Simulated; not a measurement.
Gas-phase electronic energies from the program, PBE0-D4/def2-TZVP geometries. CBS: MP2 limit from def2 TZ/QZ plus the TZ coupled-cluster correction, frozen cores. DFT in def2-TZVPP. B3LYP here is the variant with VWN-RPA as its local correlation; programs differ in this. Each species was taken in one conformer, which may not be the lowest.

Reaction (ligand exchange at a B–C bond): `BC[SiH2]CC` + `CCCO` → `BOCCC` + `CC[SiH2]C`

```csv
level,ΔE (kcal/mol),difference from CCSD(T)/CBS
PBE-D4,-30.3,0.8
r2SCAN-D4,-31.1,0.0
PBE0-D4,-30.0,1.1
B3LYP-D4,-32.3,-1.2
ωB97X-V,-31.3,-0.2
ωB97M-V,-31.2,-0.1
B2PLYP,-32.9,-1.8
PBE,-30.9,0.2
r2SCAN,-31.2,-0.1
PBE0,-30.5,0.6
B3LYP,-33.3,-2.2
HF/def2-TZVPP,-33.7,-2.6
MP2/def2-TZVPP,-31.3,-0.2
SCS-MP2/def2-TZVPP,-32.1,-1.0
CCSD/def2-TZVPP,-31.6,-0.5
CCSD(T)/def2-TZVPP,-31.5,-0.4
HF/def2-QZVPP,-33.8,-2.7
MP2/def2-QZVPP,-31.1,0.0
SCS-MP2/def2-QZVPP,-31.9,-0.8
HF/CBS(def2),-33.8,-2.7
MP2/CBS(def2),-30.9,0.2
CCSD/CBS(def2),-31.2,-0.1
CCSD(T)/CBS,-31.1,0
```

Largest T1 diagnostic among the species: 0.012.

The D4 term adds +0.9 kcal/mol with B3LYP and +0.5 kcal/mol with PBE0; it sums over pairs of atoms, weighted by their polarisabilities, and B3LYP, whose exchange is more repulsive, gets the larger term. In def2-TZVPP, CCSD(T) changes the Hartree–Fock value by +2.1 kcal/mol (the triples alone add +0.1 kcal/mol) and MP2 changes it by +2.4 kcal/mol.

CCSD(T)/CBS has its own doubt, a few kJ/mol and more with outer-core shells, so smaller differences from it don't rank the levels.

Wall-clock times of runs on species here (12 to 16 atoms): PBE-D4/def2-TZVPP single point (4 runs), 1.8 to 4.3 s each; r2SCAN-D4/def2-TZVPP single point (4 runs), 2.8 to 7.5 s each; MP2/def2-QZVPP single point (4 runs), 18 to 49 s each; CCSD(T)/def2-TZVPP single point (4 runs), 76 s to 21 min each. They ran on 2 to 4 threads of various Arm Neoverse and Intel Xeon processors (where recorded). Some hosts were shared, and the program was a development build.
